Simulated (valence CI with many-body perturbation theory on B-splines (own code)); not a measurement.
# Forbidden lines of Rf83+

Calculated by valence CI with perturbative core correlation (CI+MBPT): three valence electrons over a frozen Dirac-Fock core [Ar], a basis of 9 s, 9 p, 10 d, 8 f, 5 g, 3 h, 1 i functions for each j, with the one-electron correlation potential Σ1 (screened to all orders), the two-electron term Σ2, the three-electron term Σ3, Breit, model QED; selected single and double excitations, second order for the rest (own B-spline code, finite nucleus).

No measured spectrum was set against this ion. As an estimate, large intervals hold to a few tenths of a per cent, small ones and those within an open d or f shell to about a per cent. The list stops below the first excitations out of the core. Only levels of the ground parity were solved; by the run's estimate the other parity begins above the list, which can be wrong where configurations are misplaced.

Lines 1 to 6 of 6 in falling wavelength, among levels below 2976600 cm⁻¹, chosen from the decays that carry over 1 % of a level's rate. Wavelengths and rates use the calculated energies. Electric multipoles are in the length gauge, E1 and E2 with the static RPA response of the core. S is in atomic units (e²a₀⁴ for E2 and M2, e²a₀⁶ for E3), for M1 in squared Bohr magnetons. Weak lines are less certain than strong ones. Lines between different terms over intervals too small for the method are left out, as are lines whose strength nearly cancels.

Levels are named by their leading jj configuration (3d3/2^4 stands for four electrons in 3d with j = 3/2), which in mixed levels can hold well under half, so a name can repeat and another be missing.

```csv
λ vac (nm),Upper,Lower,Type,A (s⁻¹),S (a.u.)
105.3,(3d3/2^2 3d5/2) J=9/2,(3d3/2^2 3d5/2) J=5/2,E2,1.39e-04,1.60e-06
85.31,(3d3/2^2 3d5/2) J=7/2,(3d3/2^2 3d5/2) J=5/2,M1,1.41e+04,2.59e+00
3.545,(3d3/2^2 3d5/2) J=5/2,(3d3/2^3) J=3/2,M1,4.57e+08,4.53e+00
3.455,(3d3/2^2 3d5/2) J=3/2,(3d3/2^3) J=3/2,M1,3.55e+08,2.17e+00
3.404,(3d3/2^2 3d5/2) J=7/2,(3d3/2^3) J=3/2,E2,2.47e+05,8.06e-05
3.378,(3d3/2^2 3d5/2) J=1/2,(3d3/2^3) J=3/2,M1,1.28e+08,3.67e-01
```

Timing: the calculation behind this needed 24 s of wall time on one thread of Arm Neoverse V2. The host was shared with other jobs.
